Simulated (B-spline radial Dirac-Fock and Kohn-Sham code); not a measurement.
These are calculated numbers from a radial B-spline solver; the model is Dirac-Fock orbitals of the configuration average with a finite nucleus.

Question: This computed X-ray form factor belongs to an atom or ion in its tabulated ground configuration. Which?

```
sin θ/λ (Å⁻¹)      f₀
         0.05  12.998
          0.5  12.849
          0.6  12.784
          0.7  12.708
            1  12.419
          1.1  12.304
            2  10.971
          2.5  10.116
          3.5   8.479
```

Answer: Cm⁸³⁺, with 13 electrons in [Ne] 3s2 3p1. f₀ tends to the number of electrons as s goes to zero, which the first rows give only roughly, and the rate of fall reflects the nuclear charge, 96.

Question: This computed X-ray form factor belongs to an atom or ion in its tabulated ground configuration. Which?

```
sin θ/λ (Å⁻¹)      f₀
         0.05  29.924
         0.15  29.331
          0.2  28.833
          0.6  22.131
          1.2  12.528
          1.4  10.351
          1.6   8.692
            2   6.628
            3   4.570
```

Answer: Ag¹⁷⁺, with 30 electrons in [Ar] 3d10 4s2. f₀ tends to the number of electrons as s goes to zero, which the first rows give only roughly, and the rate of fall reflects the nuclear charge, 47.
